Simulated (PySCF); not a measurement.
Someone meant to run PySCF with MP2/STO-3G on B$_{2}$F$_{4}$, triplet, at a GFN2-xTB geometry (a higher spin typed on purpose: for a closed-shell molecule this is an excited state).

Input for PySCF:
```python
from pyscf import gto, scf, mp

mol = gto.Mole()
mol.atom = '''
F 
B  1 1.340828
F  2 1.340828 1 118.780716
B  2 1.613098 1 120.609642 3 -180.000000
F  4 1.340828 2 120.609641 1 -0.000000
F  4 118.780716 5 1.340828 2 180.000000
'''
mol.basis = 'sto-3g'
mol.charge = 0
mol.spin = 2
mol.verbose = 3
mol.build()

mf = scf.UHF(mol)
mf.kernel()

pt = mp.MP2(mf)
pt.kernel()
print('E(MP2) = %.10f' % pt.e_tot)
```

What the program printed (banner, timings and long lists left out):

```
converged SCF energy = -440.9130796486  <S^2> = 2.0037592  2S+1 = 3.0025051
E(UMP2) = -441.041764428579  E_corr = -0.128684779979485
E(SCS-UMP2) = -441.041889672939  E_corr = -0.128810024338886
E(MP2) = -441.0417644286
```

Find the mistake and give the fix.

Distance and angle are swapped in row 6. The run ends without an error, but with the wrong result: -441.04176 Eh against -441.08280 Eh for the correct input (25.75 kcal/mol). Signs: nuclear repulsion 135.10 Eh in place of 204.99 Eh; <S^2> 2.00 in place of 2.01; MP2 correlation energy -0.1287 Eh in place of -0.1602 Eh. Mend: distance first, then angle.
```diff
 F  4 1.340828 2 120.609641 1 -0.000000
-F  4 118.780716 5 1.340828 2 180.000000
+F  4 1.340828 5 118.780716 2 180.000000
 '''
```
